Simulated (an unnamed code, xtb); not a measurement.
Final energies of F2H4OSi2, multiplicity 1 in kcal/mol relative to the start "F[SiH](F)O[SiH3]", each level at its own relaxed geometry (xtb for GFN2-xTB, else the unnamed code in def2-TZVP; the unnamed code runs restricted). A star marks a level that ends at another structure (bonds, symmetry or shape) than PBE0. A few starts can't show that the lowest structure is among them.

Each isomer stands in the conformation that its start led to.

The structure taken as zero, at PBE0/def2-TZVP:

```xyz
9

Si    -1.2896     0.6135    -0.7189
F      0.8581    -0.7261     2.1716
F      2.3553     0.4463     0.4919
Si     1.2564    -0.6817     0.6412
O     -0.0225    -0.3235    -0.2492
H     -0.8084     1.9814    -1.0298
H     -1.8822    -0.0049    -1.9275
H     -2.2941     0.6664     0.3707
H      1.8273    -1.9715     0.2501
```
Charge 0, spin multiplicity 1.

Some of these ends are very flat (a mode under 20 cm⁻¹), so their symmetry is not resolved and earns no star.

| start | ends at PBE0 as | GFN2-xTB | PBE | PBE0 |
|---|---|---|---|---|
| F[SiH2]O[SiH2]F | same bonds (C2) | -4.5* | 2.4 | ? |
| F[SiH](F)O[SiH3] | same bonds (C1) | 0.0 | 0.0 | 0.0 |
| O[Si](F)(F)[SiH3] | same bonds (Cs) | 48.3 | 21.1 | ? |
| O[Si@@H](F)[SiH2]F | same bonds (C1) | 43.8* | 32.9 | ? |

Q: Estimate the withheld PBE0 energies.

A: 
- F[SiH2]O[SiH2]F, PBE0: 2.7
- O[Si](F)(F)[SiH3], PBE0: 23.7
- O[Si@@H](F)[SiH2]F, PBE0: 35.8

* F[SiH2]O[SiH2]F, GFN2-xTB: same bonds (C2); against PBE0: sorted bond angles differing by up to 18°.
* O[Si@@H](F)[SiH2]F, GFN2-xTB: same bonds (C1); against PBE0: Si–Si 2.29 against 2.35 Å; sorted bond angles differing by up to 10°; F–Si–Si–F torsions 169° against 63°.
